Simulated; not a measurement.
The numbers below are computed, except where a source is named.
Species: K. Configuration: [Ar] 4s1.

Code: a radial shooting solver on a logarithmic mesh with Libxc functionals. Model: non-relativistic Kohn-Sham, Wu-Cohen GGA, spin-unpolarised, spherical densities, point nucleus.

Energy parts (hartree):
| part | energy |
|---|---|
| total | -599.39365 |
| kinetic | 598.75201 |
| electron-nucleus | -1422.79203 |
| Hartree | 257.52644 |
| exchange-correlation | -32.88007 |

Orbitals (lengths in bohr, moments of r in powers of bohr; r(90%) holds 90 % of the orbital's charge):
| orbital | occ. | eigenvalue (hartree) | <1/r> | <r^2> | r(90%) |
|---|---|---|---|---|---|
| 1s | 2 | -128.7480 | 18.53 | 0.008941 | 0.146 |
| 2s | 2 | -12.87076 | 3.761 | 0.1807 | 0.608 |
| 2p | 6 | -10.29043 | 3.688 | 0.1532 | 0.581 |
| 3s | 2 | -1.28733 | 1.092 | 1.884 | 1.92 |
| 3p | 6 | -0.69435 | 0.9559 | 2.444 | 2.24 |
| 4s | 1 | -0.08305 | 0.2500 | 29.88 | 7.69 |
| 4p | 0 | -0.02938 | 0.1760 | 58.98 | 10.9 |

The highest occupied level is 4s at -2.260 eV. The electron density at the nucleus is 4539 e/bohr^3.

The run behind this needed 0.09 s (wall time) on one thread (processor not recorded).
